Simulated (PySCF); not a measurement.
SMILES CC[OH+]CC (C4H11O (cation, charge +1)) (GFN2-xTB optimised geometry):

```
16

C      1.270    -1.819     0.253
C      0.797    -0.407     0.000
O     -0.675    -0.407     0.000
C     -1.333     0.908     0.000
C     -1.323     1.569     1.359
H      2.353    -1.851     0.179
H      0.864    -2.504    -0.487
H      0.996    -2.160     1.249
H      1.170     0.284     0.760
H      1.091    -0.059    -0.992
H     -0.974    -0.905     0.792
H     -0.820     1.509    -0.752
H     -2.353     0.711    -0.338
H     -0.317     1.805     1.696
H     -1.872     2.504     1.296
H     -1.817     0.949     2.105
```

Level of theory: CAM-B3LYP/def2-TZVP (PySCF).

Problem. What are the frontier orbital energies?

Solution. HOMO-2 -17.08 eV, HOMO-1 -16.83 eV, HOMO -16.29 eV, LUMO -3.78 eV, LUMO+1 -2.19 eV.

On the same geometry PBE/def2-TZVP in PySCF gives HOMO-2 -14.05 eV, HOMO-1 -13.83 eV, HOMO -13.29 eV, LUMO -5.70 eV, LUMO+1 -4.33 eV.

Meta-Löwdin charges at CAM-B3LYP/def2-TZVP: C1 -0.35, C2 0.01, O3 -0.20, C4 0.01, C5 -0.36, H6 0.17, H7 0.15, H8 0.13, H9 0.14, H10 0.16, H11 0.40, H12 0.16, H13 0.16, H14 0.13, H15 0.17, H16 0.13.
